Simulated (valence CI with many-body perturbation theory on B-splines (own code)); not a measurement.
Values are calculated unless marked as measured or tabulated.
**Sensitivity of CI+MBPT for W XLII**

Method: configuration interaction combined with many-body perturbation theory (CI+MBPT): five valence electrons over a frozen Dirac-Fock core [Ar] 3d10, radial functions for each j: 6 s, 6 p, 5 d, 3 f, 1 g, with the one-electron correlation potential Σ1, the two-electron term Σ2, the three-electron term Σ3, Breit, model QED; selected CI, second order for the rest, scaled by the run's own slope (own B-spline code, finite nucleus).

No measured spectrum was set against this ion. As an estimate, large intervals hold to a few tenths of a per cent, small ones and those within an open d or f shell to about a per cent. Among the levels kept, up to 350 cm⁻¹ of a level comes from second order outside the variational space, and about a tenth of that is noise between levels of different J, which matters for small intervals.

The reference run has the lowest level (4s^2 4p1/2^2 4p3/2) J=3/2 and an ionisation energy of 1996.33 eV. Its largest variational space holds 10000 state functions.

Levels are named by their leading jj configuration (3d3/2^4 stands for four electrons in 3d with j = 3/2), which in mixed levels can hold well under half, so a name can repeat and another be missing. Letters in brackets count levels of one name in rising energy.

Changed runs:
A. highest l in the core sums 6 → 5
B. size limit of the variational space 10000 → 1500; highest l in the core sums 6 → 3
C. correlating orbitals by l 3 3 3 2 1 → 6 5 4 3 3; QED terms on → off
D. start configuration 4s2 4p3 → 4s2 5p3 (bad on purpose)

Excitation energies of the reference run in cm⁻¹, and shifts in cm⁻¹:

| Level | Reference | A | B | C |
| --- | --- | --- | --- | --- |
| (4s^2 4p1/2 4p3/2^2) J=3/2 | 718375 | +23 | +332 | -840 |
| (4s^2 4p1/2 4p3/2^2) J=5/2 | 762555 | +22 | +560 | -865 |
| (4s^2 4p1/2 4p3/2^2) J=1/2 | 818002 | +21 | +815 | -879 |
| (4s^2 4p1/2^2 4d3/2) J=3/2 | 1240780 | -108 | -3.4 | +1940 |
| (4s^2 4p1/2^2 4d5/2) J=5/2 | 1425370 | -50 | +316 | +3701 |
| (4s 4p1/2^2 4p3/2^2) J=5/2 | 1541330 | +8.0 | +468 | +6448 |
| (4s^2 4p3/2^3) J=3/2 | 1544320 | +44 | +1190 | -1678 |
| (4s 4p1/2^2 4p3/2^2) J=1/2 | 1630120 | +59 | +846 | +8583 |
| (4s 4p1/2^2 4p3/2^2) J=3/2 | 1647030 | +51 | +535 | +8212 |
| (4s^2 4p1/2 4p3/2 4d3/2) J=5/2 [a] | 1955460 | -87 | +377 | +1010 |
| (4s^2 4p1/2 4p3/2 4d3/2) J=3/2 [a] | 1957420 | -83 | +402 | +1205 |
| (4s^2 4p1/2 4p3/2 4d3/2) J=1/2 [a] | 1960010 | -86 | +493 | +1087 |
| Ionisation energy (eV) | 1996.33 | +0.011 | +0.54 | +0.13 |

Run D: It gave no result: the start configuration must fill the lowest shells above the core. The program said: "5p is not the lowest shell of its kind above the core".

Time and hardware: 4 of the runs behind this took 19 to 42 s of wall time each, on one thread of Intel Xeon Platinum 8488C (Sapphire Rapids). The hosts were shared with other jobs.
